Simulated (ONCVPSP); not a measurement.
Pseudopotential generation for Cs (Z = 55): ONCV, PBE, scalar-relativistic.

ONCVPSP 4.0.1 input, shortened (lines: element, Z, core and valence counts, functional; n l f; lmax; l rc ep ncon nbas qcut; lloc lpopt rc5 dvloc0; l nproj debl; icmod fcfact rcfact), PBE, scalar-relativistic:

```
  Cs 55.00    9    4        4      upf
    1    0    2.00
    2    0    2.00
    2    1    6.00
    3    0    2.00
    3    1    6.00
    3    2   10.00
    4    0    2.00
    4    1    6.00
    4    2   10.00
    5    0    2.00
    5    1    6.00
    6    0    0.75
    6    1    0.25
    2
    0    2.40    0.00    3    7    4.50
    1    0.75    0.00    4    8   18.40
    2    2.50    0.14    4    8    3.50
    4    5    0.50    2.00
    0    2    1.10
    1    2    1.80
    2    1    2.00
    3    4.25    1.30
```

All-electron outer shells of the reference configuration (PBE, scalar-relativistic, ld1.x):

| shell | level (eV) | outermost node (bohr) | outermost maximum (bohr) |
| --- | --- | --- | --- |
| 4d | -74.58 | 0.33 | 0.72 |
| 5s | -27.06 | 0.82 | 1.54 |
| 5p | -13.84 | 0.89 | 1.79 |
| 6s | -2.25 | 2.11 | 4.74 |
| 6p | -0.90 | 2.60 | 6.72 |

Problem. Is a potential produced?

Solution. No. ONCVPSP 4.0.1 stopped with "oncvpsp: lschvkbb ERROR 2 1 100": the bound-state solver with the separable projectors failed. The 5p radius of 0.75 bohr lies inside the outermost node of the all-electron wave at 0.89 bohr.

The ONCVPSP run behind this lasted 1.5 s of wall time on one thread (processor not recorded).
